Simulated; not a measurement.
All-electron atom: K IV in [Ne] 3s2 3p4. All-electron calculation, non-relativistic Kohn-Sham, LDA (Slater exchange, Perdew-Wang correlation), spin-polarised, spherical densities, point nucleus; open shells are filled with parallel spins first. Program: a radial shooting solver on a logarithmic mesh with Libxc functionals.

Normalised radial functions P(r) = r R(r), r in bohr:

r	2p down
0.009666	0.0183
0.01219	0.0285
0.0155	0.0446
0.01954	0.0683
0.02484	0.1051
0.03133	0.1575
0.03951	0.2325
0.05023	0.3411
0.06335	0.4827
0.08053	0.6709
0.1016	0.8901
0.1291	1.1403
0.1628	1.3744
0.2053	1.5559
0.261	1.6337
0.3292	1.5618
0.4185	1.3292
0.5278	0.9946
0.6709	0.6221
0.8461	0.3238
1.067	0.1326
1.356	0.0386
1.711	0.0081
2.175	0.0010
2.743	0.0001
3.486	0.0000
4.397	0.0000

2p down: eigenvalue -321.90 eV, 0 radial nodes, <r> = 0.351 bohr, 90 % of the charge inside 0.580 bohr.

The run behind this took 0.13 s of wall time on one thread (processor not recorded).
